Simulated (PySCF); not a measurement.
# TiSiH7NO3

TiSiH7NO3 is a small molecule, neutral, singlet. The structure, one conformer, was relaxed in the gas phase by PBE0-D3(BJ)/def2-SVP. No frequency run checks that it is a minimum.

SMILES: [OH][Ti]([OH])([OH])[NH][SiH3]

Coordinates in Å:
```
O1      2.555    0.788   -0.193
Ti2     1.108   -0.209    0.133
O3      0.738   -0.313    1.874
O4      1.341   -1.845   -0.549
N5     -0.362    0.617   -0.719
Si6    -2.040    0.474   -0.288
H7      3.029    1.369    0.410
H8      0.608   -1.061    2.463
H9      0.827   -2.330   -1.199
H10    -0.140    1.271   -1.469
H11    -2.887    0.124   -1.475
H12    -2.158   -0.629    0.712
H13    -2.608    1.726    0.307
```

Shieldings: GIAO PBE0/pcSseg-1. Shifts are against computed references at the same level: H TMS (σ 31.27 ppm), Si TMS (σ 352.0 ppm). Core levels by delta-SCF with SCAN, pcX-2 on the ionised atom and pcseg-1 elsewhere, spin-free X2C (2p3/2 is the spin-free 2p value less a third of a first-order spin-orbit splitting); from the vacuum level, for chosen atoms.

**Question.** Give the shieldings and core levels atom by atom.

**Answer.** 
```
      atoms          bonded to  σ (ppm)  δ (ppm)  core level (eV)
         O1         1 Ti + 1 H      0.9        -        1s 537.55
        Ti2          1 N + 3 O   -301.6        -                -
         O3         1 Ti + 1 H      6.1        -        1s 537.67
         O4         1 Ti + 1 H     20.1        -        1s 537.48
         N5  1 Si + 1 Ti + 1 H     82.7        -        1s 403.56
        Si6          1 N + 3 H    405.9    -53.9     2p3/2 106.84
         H7                1 O    24.00     7.27                -
         H8                1 O    24.28     6.99                -
         H9                1 O    24.40     6.87                -
        H10                1 N    25.67     5.60                -
H11 H12 H13               1 Si    26.41     4.86                -
```

Values are those of this one static structure, with the three H of a rotating XH3 group averaged; atoms that internal rotation interchanges would show their mean in an NMR spectrum.

**Question.** By CAM-B3LYP/def2-SVPD (TDDFT singlets, Tamm-Dancoff triplets, ionisation by delta-SCF), where does absorption start, and what does vertical ionisation take?

**Answer.** The lowest singlet lies at 4.83 eV (f 0.002), the strongest of the first 6 at 5.23 eV (f 0.069), the lowest triplet at 4.52 eV; vertical ionisation takes 9.50 eV.

Timing: 3 timed runs behind this (inputs of 13 atoms) took 12 to 55 s of wall time each, on one thread of AMD EPYC 9R45. For example: PBE0/pcSseg-1 NMR shielding, 12 s; TDDFT CAM-B3LYP/def2-SVPD, 55 s. This isn't a like-for-like benchmark. The hosts were shared with other jobs.
